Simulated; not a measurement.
Frontier orbitals of C4H6BCl, SMILES `C=C1B(Cl)C1C`.

Charge 0, multiplicity 1. The structure was optimised at the PBE0-D4/def2-TZVP level. Basis def2-TZVPP, the Gaussian-basis code of the program.

```json
{"functional": "LDA (SPW92)", "HOMO (eV)": "-6.11", "LUMO (eV)": "-3.26", "gap (eV)": "2.85"}
{"functional": "PBE", "HOMO (eV)": "-5.99", "LUMO (eV)": "-3.01", "gap (eV)": "2.98"}
{"functional": "revPBE", "HOMO (eV)": "-5.93", "LUMO (eV)": "-2.92", "gap (eV)": "3.01"}
{"functional": "BLYP", "HOMO (eV)": "-5.88", "LUMO (eV)": "-2.83", "gap (eV)": "3.05"}
{"functional": "PBE0", "HOMO (eV)": "-7.28", "LUMO (eV)": "-2.12", "gap (eV)": "5.16"}
{"functional": "CAM-B3LYP", "HOMO (eV)": "-8.67", "LUMO (eV)": "-1.00", "gap (eV)": "7.67"}
{"functional": "ωB97M-V", "HOMO (eV)": "-9.51", "LUMO (eV)": "-0.08", "gap (eV)": "9.43"}
```

From PBE to PBE0 the HOMO moves by −1.30 eV and the LUMO by +0.89 eV, and with ωB97M-V by −3.52 and +2.93 eV, so the gap grows from 2.97 to 9.43 eV with exact exchange.

Wall-clock times of runs on this molecule (12 atoms): PBE0-D4/def2-TZVPP single point, 4 s; B97M-V/def2-TZVPP single point, 4.7 s; PBE0-D4/def2-TZVP relaxation, 67 s; PBE0-D4/def2-TZVP vibrational analysis, 2 min. They ran on 4 threads of Arm Neoverse V1 (where recorded). Some hosts were shared, and the program was a development build.
